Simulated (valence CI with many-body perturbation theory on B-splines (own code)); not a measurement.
# Th⁷⁷⁺: key properties

Computed by relativistic CI+MBPT: three valence electrons over a frozen Dirac-Fock core [Ne], a basis of 11 s, 11 p, 10 d, 8 f, 5 g, 2 h functions for each j, with the one-electron correlation potential Σ1 (screened to all orders), the two-electron term Σ2, the three-electron term Σ3, Breit, model QED; selected single and double excitations, second order for the rest, scaled by the run's own slope (own B-spline code, finite nucleus).

No measured spectrum was set against this ion. As an estimate, large intervals hold to a few tenths of a per cent, small ones and those within an open d or f shell to about a per cent.

Levels are named by their leading jj configuration (3d3/2^4 stands for four electrons in 3d with j = 3/2), which in mixed levels can hold well under half, so a name can repeat and another be missing.

Rates and lifetimes use the calculated energies. Strong lines usually hold to 10 to 20 %, long lifetimes can be off by a factor of two.

(1) What is the ground level?

(2) Where does the other parity begin?

(3) Name the longest-lived excited levels whose lifetime is computed, and their main decay.

(4) Among levels below 5364.3 eV, which E1 lines absorb most strongly from the ground level?

(5) What is the ionisation energy?

Results:

(1) (3s^2 3p1/2) J=1/2, composition 100 % 3s²3p ²P°, g = 0.636.

(2) At (3s 3p1/2^2) J=1/2, 233.5 eV.

(3) (3s 3p3/2 3d5/2) J=9/2 at 2551.3 eV lives 255 ps, mostly by M1 to (3s 3p1/2 3d5/2) J=7/2; (3s^2 3p3/2) J=3/2 at 944.5 eV lives 116 ps, mostly by E1 to (3s 3p1/2^2) J=1/2.

(4) to (3s^2 3d3/2) J=3/2 at 0.9924 nm, f = 0.691; to (3s 3p1/2 3p3/2) J=1/2 at 1.033 nm, f = 0.272; to (3s 3p1/2 4p1/2) J=3/2 at 0.2352 nm, f = 0.194.

(5) 10972 eV; NIST lists 10970 ± 120 eV (theoretical).

Run time: a run of the calculation behind this needed 54 s on one thread of Arm Neoverse V2. The host was shared with other jobs.
